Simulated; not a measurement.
The cluster Nb₂C₂, relaxed as a singlet with RKS PBE-D4/def2-TZVP, starting from the GFN2-xTB geometry. Force threshold 0.02 eV/Å.

In the def2 sets Nb takes a core potential; there is no spin–orbit coupling. The relaxation made no stability test and no search for a lower SCF solution. The order of the spin states hangs on the level: the triplet lies 0.14 eV below the singlet at PBE0-D4/def2-TZVP, but 0.20 eV above it at PBE-D4/def2-TZVP. The singlet is doubtful at PBE0-D4/def2-TZVP (restricted singlet, unstable towards broken spin symmetry). The structure comes from a short search, and lower isomers may exist.

Start:

```xyz
4

Nb    0.171    0.738    2.068
Nb    0.380   -1.056   -0.709
C    -0.889   -0.064    0.642
C     0.337    0.381   -2.001
```

```json
{"step": "1", "energy (eV)": "-5164.8728", "largest force component (eV/Å)": "3.887", "SCF passes": "71"}
{"step": "2", "energy (eV)": "-5166.1352", "largest force component (eV/Å)": "1.489", "SCF passes": "44"}
{"step": "3", "energy (eV)": "-5166.5345", "largest force component (eV/Å)": "0.621", "SCF passes": "41"}
{"step": "4", "energy (eV)": "-5166.7642", "largest force component (eV/Å)": "0.743", "SCF passes": "39"}
{"step": "5", "energy (eV)": "-5167.2859", "largest force component (eV/Å)": "1.506", "SCF passes": "54"}
{"step": "6", "energy (eV)": "-5168.2677", "largest force component (eV/Å)": "2.541", "SCF passes": "39"}
{"step": "7", "energy (eV)": "-5169.4401", "largest force component (eV/Å)": "2.850", "SCF passes": "40"}
{"step": "8", "energy (eV)": "-5170.2108", "largest force component (eV/Å)": "1.272", "SCF passes": "39"}
{"step": "9", "energy (eV)": "-5170.2974", "largest force component (eV/Å)": "0.276", "SCF passes": "31"}
{"step": "10 (rejected)", "energy (eV)": "-5170.2963", "largest force component (eV/Å)": "0.224", "SCF passes": "25"}
{"step": "11", "energy (eV)": "-5170.3003", "largest force component (eV/Å)": "0.010", "SCF passes": "25"}
```

Force components are those of the run's own axes.

End:

```xyz
4

Nb    0.3318    0.9315    0.8125
Nb    0.0187   -1.1260   -0.6087
C    -1.0114   -0.4244    0.8375
C     0.6609    0.6190   -1.0413
```

Bonds formed: Nb1–C4 (atoms count from 1).

No frequencies were taken in this run, so the end may be a saddle point.

Run time 14 s (4 threads of Arm Neoverse V1 on a shared host).
